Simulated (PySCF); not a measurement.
Bonds: Si1-S2, Si1-S11, Si1-Cl20, Si1-Cl21, Si1-Cl22, Si1-Cl23, S2-C3, S2-C4, S11-C12, S11-C13. C3 carries H5, H6, H7; C4 carries H8, H9, H10; C12 carries H14, H15, H16; C13 carries H17, H18, H19.

Geometry: PBE0-D3(BJ)/def2-SVP; GIAO absolute shieldings from PySCF, gas phase, non-relativistic, averaged over equivalent atoms.

At PBE0/pcSseg-1 (296 basis functions):
```json
{"atoms": "Si1", "σ (ppm)": "491.7"}
{"atoms": "S2/S11", "σ (ppm)": "469.7"}
{"atoms": "C3/C4/C12/C13", "σ (ppm)": "156.0"}
{"atoms": "H5/H6/H7/H8/H9/H10/H14/H15/H16/H17/H18/H19", "σ (ppm)": "28.81"}
{"atoms": "Cl20/Cl21/Cl22/Cl23", "σ (ppm)": "630.4"}
```

Question: Predict the values at wB97X-D/pcSseg-1 on the same geometry.

Answer: 
```csv
atoms,σ at wB97X-D/pcSseg-1,change
Si1,496.0,+4.3
S2/S11,472.8,+3.1
C3/C4/C12/C13,156.4,+0.4
H5/H6/H7/H8/H9/H10/H14/H15/H16/H17/H18/H19,28.93,+0.12
Cl20/Cl21/Cl22/Cl23,645.7,+15.3
```

The largest change is at Cl20/Cl21/Cl22/Cl23 (chlorine bonded to Si). Cost: 296 basis functions.

The averaged Cl atoms aren't alike in the static structure (σ from 621 to 639 ppm); the average presumes fast exchange among these sites.

Wall-clock times with 23 atoms in the input: PBE0/pcSseg-1 NMR shielding, 57 s; wB97X-D/pcSseg-1 NMR shielding, 60 s. They ran on 2 threads of Intel Xeon 6975P-C. This isn't a like-for-like benchmark. The hosts were shared with other jobs, which can slow a run.
